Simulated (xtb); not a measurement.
CHO$_{2}$, charge -1, singlet, at a GFN2-xTB geometry; GFN2-xTB with ALPB(water) run with xtb.

This input is right and runs as meant.

Here is a job for xtb.
```
$ xtb mol.xyz --gfn 2 --chrg -1 --uhf 0 --alpb water --json

# file mol.xyz
4

O     -1.03999170    -0.46775065    -0.00405004
C     -0.07158051     0.29026371     0.00151333
O      1.13823216     0.06937908     0.00197307
H     -0.35644062     1.44539027     0.00753576
```

It converges to -11.10772 Eh.

Edit:
```diff
-C     -0.07158051     0.29026371     0.00151333
+C    -0,07158051    0.29026371    0.00151333
```

**Question.** Predict the outcome of the edited job.

**Answer.** A coordinate of atom 2 has a decimal comma. The run ends without an error, but with the wrong result: -11.09826 Eh against -11.10772 Eh for the correct input (5.94 kcal/mol). Signs: gap 5.38 eV in place of 5.37 eV; gradient norm 0.181 Eh/bohr in place of 0.009 Eh/bohr.

Edit:
```diff
-$ xtb mol.xyz --gfn 2 --chrg -1 --uhf 0 --alpb water --json
+$ xtb mol.xyz --gfn 2 --chrg -1 --uhf 0 --alpb water --iterations 3 --json
```

**Question.** What happens when this is run?

**Answer.** --iterations 3 is too few SCF cycles. The run doesn't converge: `-1- scf: Self consistent charge iterator did not converge`.

Edit:
```diff
 4
-
```

**Question.** What does the program do after this edit?

**Answer.** The XYZ file lacks its comment line. The program stops before any SCF cycle: `-1- Error: Atom number missmatch in xyz file`.

Edit:
```diff
-$ xtb mol.xyz --gfn 2 --chrg -1 --uhf 0 --alpb water --json
+$ xtb mol.xyz --gfn 2 --chrg -1 --uhf 0 --alpb wtaer --json
```

**Question.** What does the program do after this edit?

**Answer.** The solvent name is misspelt. The program stops before any SCF cycle: `-1- solv_model_loadInternalParam: solvent: 'wtaer' is not parametrized`.
